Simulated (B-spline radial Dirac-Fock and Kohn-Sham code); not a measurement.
Photoemission from Mc at Ga Kα (9251.7 eV), detector at θ = 54.7°, φ = 180°

System: neutral moscovium, [Rn] 5f14 6d10 7s2 7p3 (predicted ground configuration). The computed values come from a radial finite-basis atomic code: Dirac-Hartree-Slater photoionisation with a Latter tail; cross sections with all multipoles, angular parameters from the dipole term and its interference with E2. Thresholds are orbital energies of the model. For linearly polarised light dσ/dΩ = σ/(4π) [1 + β P₂(cos θ) + (δ + γ cos²θ) sin θ cos φ], with θ from the polarisation vector and φ the angle between the beam and the projection of the electron momentum on the plane normal to the polarisation. The dipole factor is 1 + βP₂ and the non-dipole term is the rest of the bracket. Open shells are filled statistically over j.

| subshell | threshold (eV) | σ (kb) | β | γ | δ | dipole factor | non-dipole term | dσ/dΩ (kb/sr) |
| --- | --- | --- | --- | --- | --- | --- | --- | --- |
| 3p3/2 | 7965.3 | 28.8 | 0.82 | 0.30 | 0.077 | 1.001 | -0.146 | 1.96 |
| 3d3/2 | 7171.8 | 41.0 | 0.81 | -0.41 | 0.027 | 1.001 | +0.090 | 3.56 |
| 3d5/2 | 6658.8 | 51.2 | 1.14 | -0.23 | 0.042 | 1.001 | +0.029 | 4.20 |
| 4s | 3365.6 | 2.27 | 1.06 | 1.24 | -0.011 | 1.001 | -0.328 | 0.122 |
| 4p1/2 | 3121.7 | 2.77 | 1.57 | 0.44 | -0.054 | 1.001 | -0.075 | 0.204 |
| 4p3/2 | 2224.9 | 8.47 | 1.47 | -0.03 | 0.007 | 1.001 | +0.003 | 0.677 |
| 4d3/2 | 1834.8 | 8.52 | 1.34 | 0.24 | 0.099 | 1.001 | -0.146 | 0.580 |
| 4d5/2 | 1693.8 | 10.8 | 1.38 | 0.51 | 0.076 | 1.001 | -0.200 | 0.686 |
| 4f5/2 | 1181.7 | 3.53 | 1.04 | 1.24 | 0.265 | 1.001 | -0.555 | 0.125 |
| 4f7/2 | 1139.6 | 4.14 | 0.99 | 1.31 | 0.270 | 1.001 | -0.577 | 0.139 |
| 5s | 908.3 | 0.780 | 1.16 | 0.93 | -0.017 | 1.001 | -0.239 | 0.0473 |
| 5p1/2 | 795.6 | 0.931 | 1.68 | 0.19 | -0.046 | 1.001 | -0.015 | 0.0731 |
| 5p3/2 | 532.3 | 2.50 | 1.55 | -0.03 | 0.012 | 1.001 | -0.003 | 0.199 |
| 5d3/2 | 364.8 | 2.16 | 1.41 | 0.36 | 0.097 | 1.001 | -0.179 | 0.141 |
| 5d5/2 | 328.0 | 2.68 | 1.40 | 0.62 | 0.074 | 1.001 | -0.230 | 0.165 |
| 5f5/2 | 127.5 | 0.749 | 1.04 | 1.28 | 0.254 | 1.001 | -0.557 | 0.0265 |
| 5f7/2 | 119.1 | 0.872 | 0.98 | 1.35 | 0.260 | 1.001 | -0.579 | 0.0292 |
| 6s | 183.9 | 0.210 | 1.18 | 0.85 | -0.019 | 1.001 | -0.216 | 0.0131 |
| 6p1/2 | 140.8 | 0.231 | 1.70 | 0.15 | -0.043 | 1.001 | -0.006 | 0.0183 |
| 6p3/2 | 80.82 | 0.536 | 1.57 | -0.02 | 0.014 | 1.001 | -0.006 | 0.0425 |
| 6d3/2 | 29.34 | 0.323 | 1.43 | 0.39 | 0.096 | 1.001 | -0.186 | 0.0210 |
| 6d5/2 | 23.94 | 0.378 | 1.41 | 0.65 | 0.074 | 1.001 | -0.237 | 0.0230 |
| 7s | 21.17 | 0.0340 | 1.19 | 0.83 | -0.019 | 1.001 | -0.211 | 0.00214 |
| 7p1/2 | 10.99 | 0.0139 | 1.70 | 0.14 | -0.043 | 1.001 | -0.004 | 0.00110 |
| 7p3/2 | 5.09 | 0.0195 | 1.57 | -0.02 | 0.014 | 1.001 | -0.006 | 0.00154 |
